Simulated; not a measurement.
Input (B3LYP-D3(BJ)/def2-TZVP):

Input:
```yaml
crystal:
  periodic: [false, false, false]
  atoms:
    - {symbol: C, position_ang: [0.01510686, 0.01085216, 0.00525013]}
    - {symbol: N, position_ang: [0.04610831, -0.02994950, 1.21778339]}
    - {symbol: H, position_ang: [0.86999852, 0.29870339, -0.61945555]}
    - {symbol: H, position_ang: [-0.86520008, -0.25492195, -0.59348235]}
basis:
  gaussian:
    orbitals: def2-TZVP
hamiltonian:
  xc: b3lyp
  dispersion: d3bj
magnetization: {spin_polarized: true, initial_magnetization: 1}
relax: {f_tol: 0.002, max_steps: 150}
```

Output:

```
Functional definition: B3LYP
integrals: 0.01 GiB planned
423 factors; their error is unknown
mean field: 0.17 GiB planned
mean field evaluation 1: about -2555.0017 eV, gradient 2.7e1 eV
mean field evaluation 2: about -2553.6070 eV, gradient 3.2e1 eV
mean field evaluation 4: about -2558.4304 eV, gradient 2.0e0 eV
mean field evaluation 8: about -2558.4497 eV, gradient 5.0e-2 eV
mean field -2558.44981427 eV, -94.0212964948 hartree, gradient 3.5e-5 eV, S^2 0.758978; 0 other end points of the search recorded, 0 dependent functions left out
the calculation of the forces begins
reference -2558.44999110 eV, -94.0213029932 hartree; 8, 7 occupied and 66, 67 virtual orbitals, 423 factors
relax step   1: F+E_penalty+E_count = -2558.50861569 eV  Δ(F+E_penalty+E_count) = +0.000e0 eV  max|allowed force component| = 1.957e0 eV/Å  Δτ_max = 0.0000 Å  (29 SCF iters, accepted)
these checks for a lower state are left out or cut short: starts, cluster_reference, orbital_swaps, neighbouring_geometries, increment
integrals: 0.01 GiB planned
423 factors; their error is unknown
mean field: 0.17 GiB planned
mean field evaluation 16: about -2557.2608 eV, gradient 1.2e1 eV
mean field -2558.09357796 eV, -94.0082050518 hartree, gradient 2.6e-5 eV, S^2 0.763106; 0 other end points of the search recorded, 0 dependent functions left out
the calculation of the forces begins
reference -2558.09375529 eV, -94.0082115689 hartree; 8, 7 occupied and 66, 67 virtual orbitals, 423 factors
relax step   2: F+E_penalty+E_count = -2558.15237098 eV  Δ(F+E_penalty+E_count) = +3.562e-1 eV  max|allowed force component| = 3.030e0 eV/Å  Δτ_max = 0.1948 Å  (39 SCF iters, rejected (line search))
these checks for a lower state are left out or cut short: starts, cluster_reference, orbital_swaps, neighbouring_geometries, increment
integrals: 0.01 GiB planned
423 factors; their error is unknown
mean field: 0.17 GiB planned
mean field -2558.47822681 eV, -94.0223406364 hartree, gradient 2.0e-5 eV, S^2 0.759401; 0 other end points of the search recorded, 0 dependent functions left out
the calculation of the forces begins
reference -2558.47840166 eV, -94.0223470619 hartree; 8, 7 occupied and 66, 67 virtual orbitals, 423 factors
relax step   3: F+E_penalty+E_count = -2558.53702325 eV  Δ(F+E_penalty+E_count) = -2.841e-2 eV  max|allowed force component| = 5.981e-1 eV/Å  Δτ_max = 0.0223 Å  (34 SCF iters, accepted)
these checks for a lower state are left out or cut short: starts, cluster_reference, orbital_swaps, neighbouring_geometries, increment
integrals: 0.01 GiB planned
423 factors; their error is unknown
mean field: 0.17 GiB planned
mean field evaluation 32: about -2558.4809 eV, gradient 3.0e-3 eV
mean field -2558.48090081 eV, -94.0224389043 hartree, gradient 1.4e-5 eV, S^2 0.759801; 0 other end points of the search recorded, 0 dependent functions left out
the calculation of the forces begins
reference -2558.48107509 eV, -94.0224453087 hartree; 8, 7 occupied and 66, 67 virtual orbitals, 423 factors
relax step   4: F+E_penalty+E_count = -2558.53967904 eV  Δ(F+E_penalty+E_count) = -2.656e-3 eV  max|allowed force component| = 1.620e-1 eV/Å  Δτ_max = 0.0061 Å  (36 SCF iters, accepted)
these checks for a lower state are left out or cut short: starts, cluster_reference, orbital_swaps, neighbouring_geometries, increment
integrals: 0.01 GiB planned
423 factors; their error is unknown
mean field: 0.17 GiB planned
mean field -2558.48134969 eV, -94.0224554000 hartree, gradient 1.4e-5 eV, S^2 0.759740; 0 other end points of the search recorded, 0 dependent functions left out
the calculation of the forces begins
reference -2558.48152413 eV, -94.0224618109 hartree; 8, 7 occupied and 66, 67 virtual orbitals, 423 factors
relax step   5: F+E_penalty+E_count = -2558.54012947 eV  Δ(F+E_penalty+E_count) = -4.504e-4 eV  max|allowed force component| = 2.083e-2 eV/Å  Δτ_max = 0.0036 Å  (36 SCF iters, accepted)
these checks for a lower state are left out or cut short: starts, cluster_reference, orbital_swaps, neighbouring_geometries, increment
integrals: 0.01 GiB planned
423 factors; their error is unknown
mean field: 0.17 GiB planned
mean field -2558.48136900 eV, -94.0224561097 hartree, gradient 1.4e-5 eV, S^2 0.759741; 0 other end points of the search recorded, 0 dependent functions left out
the calculation of the forces begins
reference -2558.48154349 eV, -94.0224625223 hartree; 8, 7 occupied and 66, 67 virtual orbitals, 423 factors
relax step   6: F+E_penalty+E_count = -2558.54014801 eV  Δ(F+E_penalty+E_count) = -1.854e-5 eV  max|allowed force component| = 9.419e-4 eV/Å  Δτ_max = 0.0009 Å  (36 SCF iters, accepted)
integrals: 0.01 GiB planned
423 factors; their error is unknown
mean field: 0.17 GiB planned
mean field evaluation 64: about -2558.4810 eV, gradient 9.1e-2 eV
mean field -2558.48136900 eV, -94.0224561097 hartree, gradient 1.4e-5 eV, S^2 0.759741; 1 other end points of the search recorded, 0 dependent functions left out
the calculation of the forces begins
reference -2558.48154349 eV, -94.0224625223 hartree; 8, 7 occupied and 66, 67 virtual orbitals, 423 factors
Total energy: -2558.54032251 eV, -94.0246226113 hartree
Atom 0 at     0.015981     0.006788    -0.019264 Å, force    -0.000009     0.000036     0.000942 eV/Å
Atom 1 at     0.045693    -0.028481     1.217454 Å, force     0.000014    -0.000035     0.000459 eV/Å
Atom 2 at     0.893431     0.307549    -0.607350 Å, force     0.000181     0.000058    -0.000711 eV/Å
Atom 3 at    -0.889092    -0.261172    -0.580745 Å, force    -0.000185    -0.000059    -0.000691 eV/Å
Dipole moment:    -0.012446     0.014776    -0.518020 e Å
```
